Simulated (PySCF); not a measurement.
AlCl4 (SMILES [Cl][Al-]([Cl])([Cl])[Cl]), charge -1, singlet, at a GFN2-xTB geometry (such geometries of metal compounds can be far from the true shape); HF/6-31G, COSMO(toluene) in PySCF.

The PySCF input:
```python
from pyscf import gto, scf, solvent

mol = gto.M(
    atom='''
Cl   -1.63833617   -0.40545113   -1.27285185
Al   -0.00000000   -0.00000000   -0.00000000
Cl   -0.03611167    2.03579595    0.56825931
Cl    1.80441398   -0.41493338   -1.02010212
Cl   -0.12996614   -1.21541145    1.72469466
''',
    basis='6-31g',
    charge=-1,
    verbose=4,
)

mf = scf.RHF(mol)
mf = mf.PCM()
mf.with_solvent.method = 'COSMO'
mf.with_solvent.eps = 2.3741
mf.kernel()
```

What the program printed (banner, timings and long lists left out):

```
PySCF version 2.14.0

[INPUT] verbose = 4
[INPUT] num. atoms = 5
[INPUT] num. electrons = 82
[INPUT] charge = -1
[INPUT] spin (= nelec alpha-beta = 2S) = 0
[INPUT] symmetry False subgroup None
[INPUT] Mole.unit = angstrom
[INPUT] Symbol           X                Y                Z      unit          X                Y                Z       unit  Magmom
[INPUT]  1 Cl    -1.638336170000  -0.405451130000  -1.272851850000 AA   -3.096006661269  -0.766191592595  -2.405341393646 Bohr   0.0
[INPUT]  2 Al     0.000000000000   0.000000000000   0.000000000000 AA    0.000000000000   0.000000000000   0.000000000000 Bohr   0.0
[INPUT]  3 Cl    -0.036111670000   2.035795950000   0.568259310000 AA   -0.068241166201   3.847096790999   1.073854463634 Bohr   0.0
[INPUT]  4 Cl     1.804413980000  -0.414933380000  -1.020102120000 AA    3.409848237536  -0.784110448140  -1.927713625888 Bohr   0.0
[INPUT]  5 Cl    -0.129966140000  -1.215411450000   1.724694660000 AA   -0.245600410067  -2.296794769161   3.259200555900 Bohr   0.0

nuclear repulsion = 487.10359048386
number of shells = 35
number of NR pGTOs = 230
number of NR cGTOs = 65
basis = 6-31g
ecp = {}

******** <class 'pyscf.solvent._attach_solvent.PCMRHF'> ********
method = PCMRHF
initial guess = minao
damping factor = 0
level_shift factor = 0
DIIS = <class 'pyscf.scf.diis.CDIIS'>
diis_start_cycle = 1
diis_space = 8
diis_damp = 0
SCF conv_tol = 1e-09
SCF conv_tol_grad = None
SCF max_cycles = 50
direct_scf = True
direct_scf_tol = 1e-13
******** <class 'pyscf.solvent.pcm.PCM'> (In testing) ********

WARN: PCM is an experimental feature. It is still in testing.
Features and APIs may be changed in the future.

lebedev_order = 29 (302 grids per sphere)
eps = 2.3741
frozen = False
Set gradient conv threshold to 3.16228e-05
Initial guess from minao.
PCM E_diel = -0.000194598502991913
Solvent Energy = -0.000194598502991913
init E= -2080.42046227927
  HOMO = -0.43208728131818  LUMO = 0.0732233112531779  gap/eV = 13.75020
PCM E_diel = -0.037539400771641
Solvent Energy = -0.037539400771641
cycle= 1 E= -2080.09810592579  delta_E= 0.322  |g|= 0.351  |ddm|= 2.06
  HOMO = -0.344800418057975  LUMO = 0.209045549901621  gap/eV = 15.07092
PCM E_diel = -0.0359013880700628
Solvent Energy = -0.0359013880700628
cycle= 2 E= -2080.14464813563  delta_E= -0.0465  |g|= 0.0972  |ddm|= 0.861
  HOMO = -0.368162860321104  LUMO = 0.210094129905143  gap/eV = 15.73517
PCM E_diel = -0.0361549283719059
Solvent Energy = -0.0361549283719059
cycle= 3 E= -2080.14763145057  delta_E= -0.00298  |g|= 0.0127  |ddm|= 0.169
  HOMO = -0.365757554941258  LUMO = 0.212852502725485  gap/eV = 15.74478
PCM E_diel = -0.036177281588145
Solvent Energy = -0.036177281588145
cycle= 4 E= -2080.14774084034  delta_E= -0.000109  |g|= 0.00182  |ddm|= 0.0431
  HOMO = -0.366186235873637  LUMO = 0.212470225882833  gap/eV = 15.74604
PCM E_diel = -0.0361817675025663
Solvent Energy = -0.0361817675025663
cycle= 5 E= -2080.14774345847  delta_E= -2.62e-06  |g|= 0.000215  |ddm|= 0.00791
  HOMO = -0.366180778764978  LUMO = 0.212476016548249  gap/eV = 15.74605
PCM E_diel = -0.0361824382606747
Solvent Energy = -0.0361824382606747
cycle= 6 E= -2080.14774349073  delta_E= -3.23e-08  |g|= 3.06e-05  |ddm|= 0.000815
  HOMO = -0.366184380991252  LUMO = 0.212474713300184  gap/eV = 15.74612
PCM E_diel = -0.0361825048027261
Solvent Energy = -0.0361825048027261
cycle= 7 E= -2080.14774349138  delta_E= -6.5e-10  |g|= 2.74e-06  |ddm|= 0.000111
  HOMO = -0.366184430050031  LUMO = 0.21247441351097  gap/eV = 15.74611
PCM E_diel = -0.0361825075527861
Solvent Energy = -0.0361825075527861
Extra cycle  E= -2080.14774349138  delta_E= -9.09e-13  |g|= 7.99e-07  |ddm|= 7.38e-06
converged SCF energy = -2080.14774349138
```
